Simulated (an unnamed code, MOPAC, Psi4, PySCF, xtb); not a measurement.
Dimer: GeH4 (SMILES [GeH4]) (first 5 atoms) with C2H6O (SMILES COC); geometry from B3LYP-D3(BJ)/def2-TZVP.
(charge 0, multiplicity 1):
```csv
atom,x (Å),y (Å),z (Å)
Ge,0.2755,0.0049,0.6678
H,-0.1896,-1.4293,0.9469
H,-0.7187,1.0111,1.2663
H,0.3199,0.2217,-0.8582
H,1.6785,0.2426,1.2390
C,0.4901,0.8887,4.3430
O,0.1039,-0.3503,3.7891
C,-1.2405,-0.6740,4.0701
H,0.3997,0.8813,5.4365
H,-0.1206,1.7102,3.9468
H,1.5309,1.0562,4.0712
H,-1.4128,-0.7553,5.1507
H,-1.4488,-1.6342,3.6014
H,-1.9258,0.0802,3.6622
```

Counterpoise-corrected where a basis set is named; no monomer relaxation.

Frozen-core correlation. Filled d and f shells under p-block atoms count as core. The state reached by PM6 isn't checked.

The values were computed with the unnamed code; MOPAC for PM6 (differences of heats of formation); Psi4 for SAPT; PySCF for the dispersion terms; xtb for the GFN methods. Values without a source in brackets are computed.

| level | interaction energy (kJ/mol) |
|---|---|
| PM6 | 2.5 |
| GFN1-xTB | -37.4 |
| PBE/def2-TZVPPD | -3.4 |
| r2SCAN-D4/def2-TZVPPD | -10.6 |
| B3LYP-D3(BJ)/def2-TZVPPD | ___ |
| PBE0/def2-TZVPPD | -3.8 |
| BHLYP-D3(BJ)/def2-TZVPPD | -12.3 |
| SCS-MP2/aug-cc-pVTZ | ___ |
| SAPT0/aug-cc-pVDZ | -12.6 |

Question: Some entries are withheld; supply them.

Answer: 
- B3LYP-D3(BJ)/def2-TZVPPD, interaction energy (kJ/mol): -11.5
- SCS-MP2/aug-cc-pVTZ, interaction energy (kJ/mol): -8.5
